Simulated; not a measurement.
Li2+, configuration 1s0.5 2p0.5 (fractional occupations, a model configuration). All-electron calculation, non-relativistic Kohn-Sham, MS2 meta-GGA, spin-polarised, spherical densities, point nucleus; open shells are filled with parallel spins first; meta-GGA in the generalised Kohn-Sham scheme. Program: a radial shooting solver on a logarithmic mesh with Libxc functionals.

Radial electron density D(r) = 4 pi r^2 rho(r):

| r (bohr) | D(r) (e/bohr) |
|---|---|
| 0.03261 | 0.05030 |
| 0.0392 | 0.06984 |
| 0.0475 | 0.09751 |
| 0.05755 | 0.1347 |
| 0.06917 | 0.1814 |
| 0.08382 | 0.2437 |
| 0.1016 | 0.3213 |
| 0.1221 | 0.4099 |
| 0.1479 | 0.5143 |
| 0.1792 | 0.6244 |
| 0.2154 | 0.7242 |
| 0.261 | 0.8069 |
| 0.3163 | 0.8497 |
| 0.3802 | 0.8394 |
| 0.4606 | 0.7706 |
| 0.5582 | 0.6540 |
| 0.6709 | 0.5251 |
| 0.8129 | 0.4081 |
| 0.9771 | 0.3344 |
| 1.184 | 0.2982 |
| 1.435 | 0.2810 |
| 1.724 | 0.2541 |
| 2.089 | 0.2001 |
| 2.532 | 0.1292 |
| 3.043 | 0.06763 |
| 3.687 | 0.02575 |
| 4.468 | 0.006817 |
| 5.37 | 0.001262 |
| 6.507 | 0.0001301 |

D(r) has 1 maximum, at r = 0.334 bohr.

Cost: the calculation behind this took 0.06 s of wall time on one thread (processor not recorded).
